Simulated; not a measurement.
`C[S][Zn][Cl]` + `C=CCC` → `C=CCCC` + `[SH][Zn][Cl]`  (formal exchange of groups at a C–S bond)

Isolated molecules relaxed with PBE0-D4/def2-TZVP; ΔE leaves out vibrations. CCSD(T)/CBS adds triple-zeta CCSD(T) − MP2 to the extrapolated MP2 energy (def2 sets, frozen cores). Functionals use def2-TZVPP. Scalar relativity is left out up to krypton. One conformer a species, not always the lowest.

`C[S][Zn][Cl]`:

Cartesian coordinates in Å:
```
C 0.450 -0.260 -1.083
S -1.254 -0.100 -0.450
Zn -0.924 0.390 1.618
Cl -0.619 0.869 3.639
H 1.002 0.674 -0.998
H 0.353 -0.511 -2.139
H 0.992 -1.062 -0.586
```

`C=CCC`:

Cartesian coordinates in Å:
```
C 1.873 0.058 -0.677
C 0.561 0.226 -0.754
C -0.340 0.520 0.398
C -1.410 -0.549 0.589
H 2.398 0.139 0.271
H 2.472 -0.162 -1.553
H 0.074 0.132 -1.725
H 0.256 0.625 1.310
H -0.831 1.487 0.231
H -2.019 -0.661 -0.311
H -0.956 -1.520 0.804
H -2.078 -0.296 1.415
```

`C=CCCC`:

```xyz
15

C    -1.224    2.283    0.548
C    -0.973    1.279   -0.280
C     0.261    0.441   -0.267
C    -0.029   -1.036   -0.013
C     1.224   -1.892   -0.047
H    -2.147    2.850    0.492
H    -0.511    2.577    1.312
H    -1.718    1.017   -1.030
H     0.773    0.534   -1.234
H     0.955    0.818    0.492
H    -0.744   -1.396   -0.761
H    -0.527   -1.138    0.957
H     0.997   -2.944    0.140
H     1.943   -1.568    0.711
H     1.721   -1.826   -1.019
```

`[SH][Zn][Cl]`:

```xyz
4

S     1.052    1.215   -0.199
Zn   -0.642   -0.109   -0.079
Cl   -2.307   -1.376    0.028
H     1.897    0.270    0.249
```

| species | revPBE energy (Eh) |
| --- | --- |
| `C[S][Zn][Cl]` | -2677.53808 |
| `C=CCC` | -157.22757 |
| `C=CCCC` | -196.54108 |
| `[SH][Zn][Cl]` | -2638.23087 |

Q: Work out ΔE.

A: ΔE = (-196.54108) + (-2638.23087) − (-2677.53808) − (-157.22757) = -0.00630 Eh = -16.5 kJ/mol. CCSD(T)/CBS gives -26.2 kJ/mol.

Largest T1 diagnostic among the species: 0.014.

From PBE to PBE0 (25 % exact exchange), in def2-TZVPP and without D4, ΔE moves by −3.9 kJ/mol. Leaving LDA and LC-ωPBE aside and taking each functional with its dispersion term where it has one, the values, not all of them listed here, spread over 9.2 kJ/mol, from PBE-QIDH to BLYP-D4. LDA lies −8.4 kJ/mol from PBE without D4. At CCSD(T), def2-SVP lies −8.8 kJ/mol from the extrapolated value and def2-TZVPP −2.5 kJ/mol.

Wall-clock times of runs on species here (4 to 15 atoms): BLYP-D4/def2-TZVPP single point (4 runs), 0.85 to 11 s each on 2 to 4 threads; LC-wPBE/def2-TZVPP single point (3 runs), 1 to 12 s each on 2 to 4 threads; PBE0-D4/def2-TZVPP single point (4 runs), 1.2 to 15 s each on 2 to 4 threads; PBE0-D4/def2-TZVP relaxation (4 runs), 7 to 27 s each on 2 to 4 threads, plus one NVIDIA H100 GPU for one of the runs; CCSD(T)/def2-TZVPP single point (2 runs), 6 to 93 s each on 2 threads, plus one NVIDIA H100 GPU for one of the runs; PBE0-D4/def2-TZVP vibrational analysis (3 runs), 20 s to 1.8 min each on 2 to 4 threads. They ran on Arm Neoverse V2 or Intel Xeon 6975P-C (where recorded). Some hosts and some GPUs were shared with other jobs. The program was a development build.
